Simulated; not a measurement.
Input (wB97X/def2-TZVPD), a single point on the doublet AlF2 radical held linear, with the unpaired electron in a σg orbital (the radical's equilibrium structure is bent):

Input:
```yaml
crystal:
  periodic: [false, false, false]
  atoms:
    - {symbol: Al, position_ang: [0.00000000, 0.00000000, 0.00000000]}
    - {symbol: F, position_ang: [-0.00000000, -0.00000000, -1.59181975]}
    - {symbol: F, position_ang: [0.00000000, 0.00000000, 1.59181975]}
basis:
  gaussian:
    orbitals: def2-TZVPD
hamiltonian:
  xc: {name: wB97X}
magnetization: {spin_polarized: true, initial_magnetization: 1}
```

Output:

```
WARN dft: RAYON_NUM_THREADS=1 ignored (pool sized by the plan → 1); use --threads N
Functional definition: wB97X
integrals: 0.05 GiB planned
667 factors; their error is unknown
integrals: 0.08 GiB planned
185 factors; integrals over basis functions are off by at most 3.7e-5 eV
mean field: 0.59 GiB planned
mean field evaluation 1: about -12029.7854 eV, gradient 3.8e1 eV
mean field evaluation 2: about -12027.4180 eV, gradient 5.1e1 eV
mean field evaluation 4: about -12033.9559 eV, gradient 3.9e-1 eV
mean field evaluation 8: about -12033.9741 eV, gradient 5.6e-2 eV
mean field evaluation 16: about -12033.9742 eV, gradient 2.0e-5 eV
mean field -12033.97416492 eV, -442.2403936402 hartree, gradient 1.6e-5 eV, S^2 0.750831; 0 other end points of the search recorded, 0 dependent functions left out
reference -12033.97415250 eV, -442.2403931838 hartree; 16, 15 occupied and 107, 108 virtual orbitals, 667 factors
Total energy: -12033.97415250 eV, -442.2403931838 hartree
```
